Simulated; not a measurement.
Reactions of H$_{8}$O$_{2}$Si$_{3}$ (`O[SiH2]O[SiH2][SiH3]`).

Calculated with an electronic-structure code (gas phase, PBE0-D4/def2-TZVP geometries, no zero-point term in ΔE). CCSD(T)/CBS is the MP2 limit (def2-TZVPP, def2-QZVPP) plus CCSD(T) − MP2 in def2-TZVPP, frozen cores. This one scheme is used for every species. Functionals use def2-TZVPP. B3LYP here is the variant with VWN-RPA as its local correlation; programs differ in this. For Ge outer-core shells are correlated without core-valence functions, which leaves a few kJ/mol of doubt a bond. Scalar relativity is left out up to krypton. One conformer a species, not always the lowest. Close contacts that the SMILES don't draw, and that count in the energies: H···B 1.34 Å in `BB[SiH2]O`.

```json
{"reaction": "`O[SiH2]O[SiH2][SiH3]` + `O[SiH2]F` → `O[SiH2]O[SiH2]F` + `O[SiH2][SiH3]`", "B2PLYP (kcal/mol)": "0.5", "PBE-D4 (kcal/mol)": "1.1", "B3LYP-D4 (kcal/mol)": "1.1", "CCSD(T)/CBS(def2) (kcal/mol)": "0.9"}
{"reaction": "`O[SiH2]O[SiH2][SiH3]` + `BBC=C` → `BB[SiH2]O` + `C=CO[SiH2][SiH3]`", "B2PLYP (kcal/mol)": "51.8", "PBE-D4 (kcal/mol)": "37.5", "B3LYP-D4 (kcal/mol)": "51.6", "CCSD(T)/CBS(def2) (kcal/mol)": "49.2"}
{"reaction": "`O[SiH2]O[SiH2][SiH3]` + `S[SiH2]Cl` → `O[SiH2]S[SiH2]Cl` + `O[SiH2][SiH3]`", "B2PLYP (kcal/mol)": "14.2", "PBE-D4 (kcal/mol)": "9.1", "B3LYP-D4 (kcal/mol)": "13.4", "CCSD(T)/CBS(def2) (kcal/mol)": "13.0"}
{"reaction": "`O[SiH2]O[SiH2][SiH3]` + `OBO` → `OBO[SiH2][SiH3]` + `O[SiH2]O`", "B2PLYP (kcal/mol)": "3.5", "PBE-D4 (kcal/mol)": "3.6", "B3LYP-D4 (kcal/mol)": "4.3", "CCSD(T)/CBS(def2) (kcal/mol)": "3.7"}
{"reaction": "`O[SiH2]O[SiH2][SiH3]` + `[OH][GeH3]` → `O[SiH2][O][GeH3]` + `O[SiH2][SiH3]`", "B2PLYP (kcal/mol)": "0.3", "PBE-D4 (kcal/mol)": "0.6", "B3LYP-D4 (kcal/mol)": "1.0", "CCSD(T)/CBS(def2) (kcal/mol)": "0.5"}
{"reaction": "`O[SiH2]O[SiH2][SiH3]` + `O=CC[SiH](O)Cl` → `O[SiH2]C[SiH](O)Cl` + `O=CO[SiH2][SiH3]`", "B2PLYP (kcal/mol)": "15.0", "PBE-D4 (kcal/mol)": "9.7", "B3LYP-D4 (kcal/mol)": "13.8", "CCSD(T)/CBS(def2) (kcal/mol)": "14.6"}
{"reaction": "`O[SiH2]O[SiH2][SiH3]` + `O[Si](F)(Cl)Cl` → `O[SiH2]O[Si](F)(Cl)Cl` + `O[SiH2][SiH3]`", "B2PLYP (kcal/mol)": "-0.1", "PBE-D4 (kcal/mol)": "0.1", "B3LYP-D4 (kcal/mol)": "-0.2", "CCSD(T)/CBS(def2) (kcal/mol)": "0.0"}
{"reaction": "`O[SiH2]O[SiH2][SiH3]` + `SCOBCl` → `[SiH3][SiH2]OBCl` + `O[SiH2]OCS`", "B2PLYP (kcal/mol)": "3.3", "PBE-D4 (kcal/mol)": "1.9", "B3LYP-D4 (kcal/mol)": "2.8", "CCSD(T)/CBS(def2) (kcal/mol)": "3.0"}
{"reaction": "`O[SiH2]O[SiH2][SiH3]` + `OC=S` → `O[SiH2]OC=S` + `O[SiH2][SiH3]`", "B2PLYP (kcal/mol)": "6.2", "PBE-D4 (kcal/mol)": "6.7", "B3LYP-D4 (kcal/mol)": "7.1", "CCSD(T)/CBS(def2) (kcal/mol)": "6.8"}
{"reaction": "`O[SiH2]O[SiH2][SiH3]` + `BF` → `FB[SiH2][SiH3]` + `O[SiH2]O`", "B2PLYP (kcal/mol)": "28.2", "PBE-D4 (kcal/mol)": "21.9", "B3LYP-D4 (kcal/mol)": "28.5", "CCSD(T)/CBS(def2) (kcal/mol)": "27.9"}
```

Largest T1 diagnostic: 0.018, for `OC=S`.

Wall times of runs on species here (4 to 13 atoms): PBE-D4/def2-TZVPP single point (26 runs), 0.4 to 6.5 s each on 2 to 4 threads, plus one NVIDIA H100 GPU for 2 of the runs; PBE0-D4/def2-TZVPP single point (26 runs), 0.3 to 8 s each on 2 to 4 threads, plus one NVIDIA H100 GPU for 2 of the runs; MP2/def2-QZVPP single point (22 runs), 4.6 to 47 s each on 2 to 4 threads, plus one NVIDIA H100 GPU for 3 of the runs; CCSD(T)/def2-QZVPP single point (4 runs), 4.8 to 38 s each on 2 to 4 threads, plus one NVIDIA H100 GPU for one of the runs; CCSD(T)/def2-TZVPP single point (26 runs), 0.8 s to 5.8 min each on 2 to 4 threads, plus one NVIDIA H100 GPU for 4 of the runs; PBE0-D4/def2-TZVP vibrational analysis (17 runs), 2.1 s to 3.8 min each on 2 to 4 threads. They ran on various AMD EPYC, Arm Neoverse and Intel Xeon processors (where recorded). Some hosts and some GPUs were shared with other jobs. The program was a development build.
